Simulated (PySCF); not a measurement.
Estimate the missing entries of this data sheet.

In(OMe2)Me3, C5H15InO.
Cartesian coordinates in Å at the PBE0-D3(BJ)/def2-SVP level; atoms count from 1:
```
atom  x, y, z in Å
In1   -0.2919    0.0043   -1.1392
O2    -0.0611   -0.0106    1.2799
C3     0.3936    1.1702    1.8939
C4     0.4420   -1.1863    1.8650
H5    -0.0658    2.0157    1.3664
H6     1.4934    1.2570    1.8312
H7     0.0912    1.1972    2.9555
H8     1.5447   -1.2231    1.8065
H9     0.1350   -1.2555    2.9234
H10    0.0223   -2.0366    1.3125
C11    1.8691   -0.0279   -1.4552
H12    2.1070    0.0072   -2.5304
H13    2.3205   -0.9453   -1.0460
H14    2.3535    0.8413   -0.9827
C15   -1.3659    1.9026   -1.2123
H16   -1.8938    2.0037   -2.1738
H17   -0.6956    2.7693   -1.1065
H18   -2.1258    1.9439   -0.4158
C19   -1.4162   -1.8639   -1.2230
H20   -2.1738   -1.8904   -0.4238
H21   -0.7662   -2.7468   -1.1223
H22   -1.9492   -1.9492   -2.1831
```

```json
{"property": "rotational constants A, B, C", "level": "PBE0-D3(BJ)/def2-SVP", "value": "?"}
{"property": "dipole moment", "level": "PBE0/def2-SVPD", "value": "3.22 D"}
{"property": "HOMO energy", "level": "PBE0/def2-SVPD", "value": "?"}
{"property": "LUMO energy", "level": "PBE0/def2-SVPD", "value": "?"}
{"property": "lowest singlet excitation", "level": "TDDFT PBE0/def2-SVPD", "value": "5.57 eV (223 nm, f = 0.065)"}
{"property": "strongest line among the 10 lowest singlet transitions", "level": "TDDFT PBE0/def2-SVPD", "value": "?"}
{"property": "lowest triplet excitation (Tamm–Dancoff)", "level": "TDA PBE0/def2-SVPD", "value": "5.23 eV"}
{"property": "static isotropic polarisability", "level": "PBE0/def2-SVPD", "value": "108.4 au"}
{"property": "13C chemical shifts (computed TMS as zero) by class", "level": "GIAO KT2/pcSseg-1 (def2-TZVP on In)", "value": "61.5 (C3/C4), -7.6 (C11/C15/C19) ppm"}
{"property": "1H chemical shifts (computed TMS as zero) by class", "level": "GIAO KT2/pcSseg-1 (def2-TZVP on In)", "value": "?"}
{"property": "isotropic shieldings of nuclei other than C and H, by class", "level": "GIAO KT2/pcSseg-1 (def2-TZVP on In)", "value": "?"}
```

The electronic properties come from PySCF, for the isolated species, density fitting. Geometry: PBE0-D3(BJ)/def2-SVP; no solvent or vibrations. Atoms past krypton carry effective core potentials; spin–orbit coupling is left out. Atoms bound to In lack the heavy atom's spin–orbit term in their shielding, so their NMR values are less reliable. NMR classes are plain means over equivalent atoms (diastereotopic ones count apart unless rotation or inversion swaps them), as if these changed places fast; in this geometry the members of some classes differ.

**Question.** The rotational constants A, B, C?

**Answer.** 1.774, 1.139, 1.034 GHz.

**Question.** What are the isotropic shieldings of nuclei other than C and H, by class?

**Answer.** 315 (O2) ppm.

**Question.** What is the HOMO energy?

**Answer.** -6.58 eV.

**Question.** What is the LUMO energy?

**Answer.** -0.04 eV.

**Question.** The strongest line among the 10 lowest singlet transitions?

**Answer.** S9 at 6.93 eV (179 nm, f = 0.070).

**Question.** What are the 1H chemical shifts (computed TMS as zero) by class?

**Answer.** 3.31 (H5/H6/H7/H8/H9/H10), -0.20 (H12/H13/H14/H16/H17/H18/H20/H21/H22) ppm.

The rotational constants make it an asymmetric top with κ = (2B − A − C)/(A − C) = -0.71, nearer the prolate limit (−1). The principal polarisabilities are 100.1, 110.6 and 114.6 au; their mean is the isotropic value. The vertical singlet–triplet gap S1 − T1 is 0.34 eV (TDDFT singlet less Tamm–Dancoff triplet; S1: HOMO→LUMO, weight 0.90; T1: HOMO→LUMO, weight 0.82). With B = h/(8π²I), that is 505.379 GHz u Å² over I, the principal moments of inertia are 284.9, 443.5 and 488.9 u Å² (most abundant isotopes); the inertial defect Ic − Ia − Ib is -239.5 u Å² (zero for a rigid planar frame, negative otherwise). The dipole matches unit charges of opposite sign 0.67 Å apart (1 e·Å = 4.8032 D). The 10 singlets span 5.57 to 7.05 eV, and their oscillator strengths add up to 0.31.

Wall time of the runs with 22 atoms in the input: KT2/pcSseg-1 In:def2-TZVP NMR shielding, 4.2 min; TDDFT PBE0/def2-SVPD, 4.7 min; PBE0-D3(BJ)/def2-SVP geometry optimisation, 9.7 min. They ran on one thread of Intel Xeon at 2.5 GHz. The times give a sense of scale, and aren't a controlled comparison. The hosts were shared with other jobs.
